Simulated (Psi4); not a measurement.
HF2 (SMILES F.[F-]), charge -1, singlet, at a GFN2-xTB geometry (a gas-phase anion, which may not be bound at this level); WB97M-V/STO-3G in Psi4.

The Psi4 input:
```
memory 2 GB

molecule mol {
-1 1
F    -0.000000   -0.000000   -1.140698
H     0.000000    0.000000    0.000000
F     0.000000    0.000000    1.140698
}

set {
  basis sto-3g
  reference rks
}

energy('wb97m-v')
print_variables()
```

The log (banner, timings and long lists left out):

```
   => Loading Basis Set <=

    Name: STO-3G
    Role: ORBITAL
    Keyword: BASIS

         ---------------------------------------------------------
                                   SCF
               by Justin Turney, Rob Parrish, Andy Simmonett
                          and Daniel G. A. Smith
                              RKS Reference
         ---------------------------------------------------------

  ==> Geometry <==

    Molecular point group: d2h
    Full point group: D_inf_h

    Geometry (in Angstrom), charge = -1, multiplicity = 1:

       Center              X                  Y                   Z               Mass
    ------------   -----------------  -----------------  -----------------  -----------------
         F            0.000000000000     0.000000000000    -1.140698000000    18.998403162730
         H            0.000000000000     0.000000000000     0.000000000000     1.007825032230
         F            0.000000000000     0.000000000000     1.140698000000    18.998403162730

  Running in d2h symmetry.

  Rotational constants: A = ************  B =      0.34096  C =      0.34096 [cm^-1]
  Rotational constants: A = ************  B =  10221.83212  C =  10221.83212 [MHz]
  Nuclear repulsion =   27.138529938857609

  Charge       = -1
  Multiplicity = 1
  Electrons    = 20
  Nalpha       = 10
  Nbeta        = 10

  ==> Algorithm <==

  SCF Algorithm Type is DF.
  DIIS enabled.
  MOM disabled.
  Fractional occupation disabled.
  Guess Type is SAD.
  Energy threshold   = 1.00e-06
  Density threshold  = 1.00e-06
  Integral threshold = 1.00e-12

  ==> Primary Basis <==

  Basis Set: STO-3G
    Blend: STO-3G
    Number of shells: 7
    Number of basis functions: 11
    Number of Cartesian functions: 11
    Spherical Harmonics?: true
    Max angular momentum: 1

  ==> DFT Potential <==

   => LibXC <=

    Version 7.1.2
    S. Lehtola, C. Steigemann, M. J. T. Oliveira, and M. A. L. Marques,  SoftwareX 7, 1–5 (2018) (10.1016/j.softx.2017.11.002)

   => Composite Functional: WB97M-V <=

    wB97M-V Hyb-GGA Exchange-Correlation Functional

    N. Mardirossian and M. Head-Gordon,  J. Chem. Phys. 144, 214110 (2016) (10.1063/1.4952647)

    Deriv               =              1
    GGA                 =           TRUE
    Meta                =           TRUE

    Exchange Hybrid     =           TRUE
    MP2 Hybrid          =          FALSE

   => Exchange-Correlation Functionals <=

    1.0000   wB97M-V exchange-correlation functional

[...]
   @DF-RKS iter   3:  -197.09487023662305   -5.26411e-05   1.99186e-04 ADIIS/DIIS
   @DF-RKS iter   4:  -197.09487105395851   -8.17335e-07   1.02591e-06 DIIS
   @DF-RKS iter   5:  -197.09487105398534   -2.68301e-11   2.12936e-08 DIIS
  Energy and wave function converged.

  ==> Post-Iterations <==

   Electrons on quadrature grid:
      Ntotal   =   19.9999993204 ; deviation = -6.796e-07

    Orbital Energies [Eh]
    ---------------------

    Doubly Occupied:

[...]
       3B1u    0.239589

    Virtual:

       4Ag     1.049457

    Final Occupation by Irrep:
             Ag   B1g   B2g   B3g    Au   B1u   B2u   B3u
    DOCC [     3,    0,    1,    1,    0,    3,    1,    1 ]
    NA   [     3,    0,    1,    1,    0,    3,    1,    1 ]
    NB   [     3,    0,    1,    1,    0,    3,    1,    1 ]

  @DF-RKS Final Energy:  -197.09487105398534

   => Energetics <=

    Nuclear Repulsion Energy =             27.1385299388576087
    One-Electron Energy =                -342.4201212937165337
    Two-Electron Energy =                 134.5115202367545066
    DFT Exchange-Correlation Energy =     -16.4115912278832177
    Empirical Dispersion Energy =           0.0000000000000000
    VV10 Nonlocal Energy =                  0.0867912920022568
    Total Energy =                       -197.0948710539853437

Computation Completed

Properties will be evaluated at   0.000000,   0.000000,   0.000000 [a0]

Properties computed using the SCF density matrix

 Multipole Moments:

 ------------------------------------------------------------------------------------
     Multipole            Electronic (a.u.)      Nuclear  (a.u.)        Total (a.u.)
 ------------------------------------------------------------------------------------

 L = 1.  Multiply by 2.5417464519 to convert [e a0] to [Debye]
 Dipole X            :          0.0000000            0.0000000            0.0000000
 Dipole Y            :          0.0000000            0.0000000            0.0000000
 Dipole Z            :          0.0000000            0.0000000            0.0000000
 Magnitude           :                                                    0.0000000

 ------------------------------------------------------------------------------------

  Variable Map:
  ----------------------------------------------------------------------------
[...]
  Array Variable Map:
  ----------------------------------------------------------------------------
[...]
[...]
```
